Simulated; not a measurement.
```yaml
crystal:
  periodic: [false, false, false]
  atoms:
    - {symbol: K, position_ang: [-0.809960, -1.860513, 1.906275]}
    - {symbol: K, position_ang: [-1.871291, 2.018568, -0.421685]}
    - {symbol: K, position_ang: [0.894104, -1.173232, -2.361851]}
    - {symbol: K, position_ang: [1.510241, 0.858005, 0.741100]}
    - {symbol: H, position_ang: [0.251069, 1.184593, -1.590958]}
    - {symbol: Xx, position_ang: [1.041705, -1.701251, 0.141696]}
    - {symbol: H, position_ang: [-1.015879, 0.673829, 1.585423]}
basis:
  gaussian: {orbitals: def2-TZVP, fitting: {mean_field: cc-pVTZ-jkfit}, final_grid: {core_spheres: 20, valence_spheres: 16, degree: 47}}
total_charge: 1
magnetization: {spin_polarized: true, initial_magnetization: 2}
hamiltonian: {xc: {name: SPW92}}
scf: {lower_state_search: off}
```

```sh
$ dft run in.yaml --threads 4 --pin off --events-out ev --progress --plain --max-ram 3916MiB
```

**Question.** Predict how the program answers.

**Answer.** The program refused the input. An element symbol is wrong.
```
Error: YAML parse error: error: line 9 column 16: `Xx` is not an element symbol (H … Og, case-exact)
 7 |     - {symbol: K, position_ang: [1.510241, 0.858005, 0.741100]}
 8 |     - {symbol: H, position_ang: [0.251069, 1.184593, -1.590958]}
 9 |     - {symbol: Xx, position_ang: [1.041705, -1.701251, 0.141696]}
10 |     - {symbol: H, position_ang: [-1.015879, 0.673829, 1.585423]}
11 | basis:
```

Run time: the run behind this (7 atoms in its input) lasted 0.05 s of wall time on 4 threads of Arm Neoverse V2. The host was shared with other jobs. The program was a development build.
